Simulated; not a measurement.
Born–Oppenheimer molecular dynamics of F2GeH4 (7 atoms, charge 0, multiplicity 1). It starts at the highest image of a converged band, a first-order saddle point between two minima.

The calculation used RKS PBE/def2-SVP.

```yaml
ensemble: NVE (velocity Verlet)
time_step: 0.5 fs
steps_asked: 200
starting_velocities_drawn_for: 100 K
seed: 8879
```

First frame:

```xyz
7
Properties=species:S:1:pos:R:3
Ge -0.267 0.003 -0.100
H 0.039 -0.027 1.708
F 1.511 0.013 -0.093
H -0.580 1.366 -0.741
H -0.578 -1.371 -0.719
F -1.985 0.024 0.968
H -0.905 -0.008 1.668
```

(1) What does the run give?

(2) What happens to the structure?

(3) How do temperature and energy run in time?

## Answers

(1) The run went to its last step.

```
steps done                                               : 200
time covered                                             : 100 fs
mean temperature over the second half                    : 1487 K
spread of the potential energy over the second half      : 10.2 meV per atom
mean potential energy of the second half above the start : -128.1 meV per atom
```

The conserved energy stayed within 0.11 meV per atom of its start (net change -0.099 meV per atom), so the integration is sound. The kinetic energy rose, since the run started high on the potential surface and went downhill. It ends in pieces (FGeH3 + FH), so much of that is their flight and rotation, not heat. A run of 0.1 ps of so small a system gives no equilibrium averages. The orbitals stay closed-shell, which can raise the energy where a bond breaks towards radicals; this wasn't checked here.

(2) Between its relaxed ends the band would form Ge1–F6, H2–H7 and break Ge1–H2, F6–H7. These pairs go: Ge1–F6 2.02 → 4.27 Å, H2–H7 0.94 → 3.98 Å, Ge1–H2 1.83 → 1.58 Å, F6–H7 1.29 → 0.93 Å. In the last frame they stand as before the step (other bonds may differ from the relaxed reactants and products). Also parted: Ge1–H7 1.88 → 4.27 Å. It ends as FGeH3 + FH. Pairs count as bonded within 1.25 times the sum of covalent radii (0.12 Å more for H–H). Another seed would give other details.

(3) 
```
time (fs)  T (K)  potential energy less start (eV)  conserved less start (meV/atom)
        0    100                             0.000                             0.00
        3     62                             0.025                             0.03
        6     67                             0.022                             0.01
        9     63                             0.024                             0.03
       12    101                             0.000                             0.04
       15    246                            -0.094                             0.01
       18    349                            -0.161                             0.00
       21    468                            -0.238                             0.00
       24    650                            -0.355                             0.01
       27    835                            -0.476                            -0.06
       30    871                            -0.498                             0.05
       33   1039                            -0.607                             0.02
       36   1262                            -0.752                            -0.08
       39   1323                            -0.790                             0.07
       42   1506                            -0.909                            -0.01
       45   1596                            -0.968                            -0.07
       48   1555                            -0.940                             0.03
       51   1608                            -0.975                             0.02
       54   1616                            -0.980                            -0.07
       57   1583                            -0.959                            -0.01
       60   1640                            -0.995                             0.01
       63   1613                            -0.978                            -0.03
       66   1610                            -0.976                            -0.06
       69   1575                            -0.953                             0.00
       72   1439                            -0.865                             0.06
       75   1489                            -0.898                            -0.09
       78   1433                            -0.862                             0.01
       81   1395                            -0.836                             0.08
       84   1498                            -0.904                            -0.06
       87   1423                            -0.855                            -0.03
       90   1364                            -0.816                             0.05
       93   1360                            -0.814                             0.00
       96   1300                            -0.776                            -0.03
       99   1349                            -0.807                            -0.01
```

Run time: 5.8 min on 1 thread of Arm Neoverse V1, with other jobs on the host, peak memory 0.16 GiB.
